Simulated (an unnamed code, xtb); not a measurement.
One start relaxed at several levels (xtb for GFN2-xTB, else the unnamed code in def2-TZVPD; correlated levels with the program's default frozen cores; the unnamed code runs restricted): [CH3]−, start shape: trigonal planar.

```xyz
4

C      0.0000     0.0000     0.0000
H     -0.0589     0.8206    -0.7532
H     -0.8879    -0.2439     0.6296
H      0.9467    -0.5767     0.1236
```
Charge -1, spin multiplicity 1. The lone pair of this barely bound anion is very diffuse, and def2-TZVPD does not describe it fully: more diffuse basis sets give a flatter pyramid and a much smaller lowering from the planar form (the inversion barrier) than any row below.

The start has about D3h symmetry, which a relaxation tends to keep; saddle points are then followed down their imaginary modes, and whether a run stops on one can hang on numerical noise. Bonds are judged by distance (1.2 times the sum of covalent radii, 1.32 for bridging hydrogen, 1.5 where pieces are held stiffly; atoms across a flat four-ring of two O, N, S or halogen bridges, and doubly bridged s-block atoms, are not joined).

```tsv
level	first stationary point	lowering from it (kcal/mol)	final structure	point group	C–H bonds (Å)	lowest mode (cm⁻¹)	rough cost (core-s, shared machine)
GFN2-xTB	first-order saddle, 1257i cm⁻¹	17.2	same bonds, pyramidal, angles summing to 305°	C3v	1.146	1317	-
HF	first-order saddle, 865i cm⁻¹	6.4	same bonds, pyramidal, angles summing to 318°	C3v	1.102	1034	5
MP2	first-order saddle, 812i cm⁻¹	6.2	same bonds, pyramidal, angles summing to 316°	C3v	1.108	990	10
CCSD(T)	first-order saddle, 837i cm⁻¹	6.9	same bonds, pyramidal, angles summing to 314°	C3v	1.114	1008	80
```
